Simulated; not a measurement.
Results of a calculation; reference values are marked as such.
Al+, 12 electrons, occupied as [Ne] 3s1.5 4f0.5 (fractional occupations, a model configuration). Level of theory: scalar-relativistic Kohn-Sham, exchange-only LDA, spin-unpolarised, spherical densities, finite nucleus; Fermi nuclear charge, rms radius 3.061 fm (a radial shooting solver on a logarithmic mesh with Libxc functionals).

Normalised radial functions P(r) = r R(r), r in bohr:

r            1s
0.0107   0.8498
0.01649  1.2122
0.02539  1.6609
0.03943  2.1484
0.06074  2.5152
0.09355  2.5516
0.1453   2.0712
0.2238   1.2123
0.3447   0.4333
0.5351   0.0709
0.8243   0.0039
1.27     0.0000
1.971    0.0000
3.037    0.0000
4.678    0.0000
7.263    0.0000
11.19    0.0000
17.23    0.0000
26.76    0.0000

1s: eigenvalue -1515.1 eV, 0 radial nodes, <r> = 0.121 bohr, 90 % of the charge inside 0.216 bohr.

Run time: the calculation behind this took 0.07 s (wall time) on one thread (processor not recorded).
